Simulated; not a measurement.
`CB(O)[SiH3]`. Total charge 0; spin multiplicity 1.

Cartesian coordinates in Å:
```
C -0.907 1.145 0.779
B -0.308 0.269 -0.369
O -0.739 0.505 -1.636
Si 1.080 -1.188 -0.007
H -1.393 0.512 1.531
H -0.112 1.675 1.314
H -1.633 1.877 0.416
H -0.338 -0.062 -2.298
H 1.495 -1.873 -1.269
H 0.546 -2.232 0.914
H 2.308 -0.627 0.625
```

(1) What are the harmonic wavenumbers in cm⁻¹ at PBE0-D4/def2-TZVP (finite differences of forces, unscaled)? (Estimate.)

(2) Is this a minimum?

(3) Give the ideal-gas thermochemistry at 298.15 K and 1 bar (rigid rotor, harmonic oscillator; point group Cs, symmetry number 1).

(4) And at 400, 500, 600, 800 and 1000 K?

Results:

(1) The calculation gave: 59, 92, 176, 302, 316, 513, 536, 565, 676, 845, 864, 886, 938, 940, 966, 1183, 1311, 1357, 1447, 1456, 2183, 2206, 2207, 3033, 3095, 3128, 3870.

(2) Yes, all 27 modes are real.

(3) Zero-point energy 210.3 kJ/mol; H(298) − E = 230.9 kJ/mol; entropy 338.5 J/(mol·K), of which translation 162.5, rotation 108.2, vibration 67.8; G(298) − E = 129.9 kJ/mol. Modes under 100 cm⁻¹ are hindered rotations or soft bends, so the harmonic entropy is rough.

(4) 
| T (K) | H − E (kJ/mol) | S (J/mol/K) | G − E (kJ/mol) |
| --- | --- | --- | --- |
| 400 | 242.7 | 372.5 | 93.7 |
| 500 | 256.3 | 402.9 | 54.9 |
| 600 | 271.6 | 430.6 | 13.2 |
| 800 | 305.9 | 479.8 | -78.0 |
| 1000 | 344.0 | 522.3 | -178.3 |

Wall-clock times of runs on this molecule (11 atoms): PBE0-D4/def2-TZVP relaxation, 63 s; PBE0-D4/def2-TZVP vibrational analysis, 3.1 min. They ran on 2 threads of Intel Xeon Platinum 8259CL. The hosts were shared with other jobs. The program was a development build.
